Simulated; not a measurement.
## Counterpoise correction, worked out

The pair of CO2 (SMILES O=C=O, atoms 1–3) and H2Te (SMILES [TeH2], atoms 4–6), both closed shells, in one local arrangement (a lower one may exist), relaxed at PBE0-D4/def2-TZVP:

O1  (0.757, 0.969, -1.891)
C2  (0.049, 0.054, -1.927)
O3  (-0.661, -0.857, -1.983)
Te4  (0.546, -0.524, 1.754)
H5  (-1.081, -0.736, 1.974)
H6  (0.392, 1.093, 2.073)
(Å)

Program: an electronic-structure code. Basis: def2-TZVPPD. Cores are frozen in the correlated methods. Filled d shells of the heavier atoms are correlated. Core potentials replace the inner electrons of the atoms past krypton. The def2 sets are not built for correlating such inner shells, so the correlated values are less sure here.

CCSD(T) total energies in eV:

| system | geometry | basis functions | energy |
| --- | --- | --- | --- |
| pair | pair | all | -12434.85534 |
| CO2 | as in the pair | all (partner as ghosts) | -5124.91948 |
| H2Te | as in the pair | all (partner as ghosts) | -7309.88488 |
| CO2 | as in the pair | its own | -5124.91512 |
| H2Te | as in the pair | its own | -7309.86398 |
| CO2 | free (PBE0-D4 minimum) | its own | -5124.91565 |
| H2Te | free (PBE0-D4 minimum) | its own | -7309.86391 |

Problem. Work out the interaction energy with and without the counterpoise correction, the superposition error, and the binding energy from the relaxed fragments.

Solution. Without correction: -12434.85534 − (-5124.91512) − (-7309.86398) = -0.07624 eV.
With correction (each fragment in the whole basis): -12434.85534 − (-5124.91948) − (-7309.88488) = -0.05098 eV = -1.18 kcal/mol.
The superposition error is the difference, 0.02526 eV, 33 % of the uncorrected value: each fragment borrows its partner's functions.
Deformation from the free shapes: 0.00053 eV for CO2 and -0.00007 eV for H2Te (a small negative value is possible, since the free shapes are minima of another method).
Binding energy from relaxed fragments: -0.05098 + 0.00053 + (-0.00007) = -0.05052 eV = -1.17 kcal/mol (electronic, without zero-point energy; negative means bound). For comparison, the corrected interaction energy by CCSD(T) at an estimated basis limit (MP2 extrapolated from triple and quadruple zeta, plus CCSD(T) − MP2 in triple zeta) is -0.065 eV; triple zeta with the correction binds less.

No T1 diagnostic of these runs exceeds 0.019.

For scale, one of the runs: CCSD(T)/def2-TZVPPD, 210 basis functions, launched by `dft run in.yaml --threads 4 --pin off --events-out ev --progress --plain --max-ram 9574MiB`. Time: 91 s of wall clock on 4 CPU threads of an Arm Neoverse V2; the host was shared. Peak host memory: 3.4 GiB.
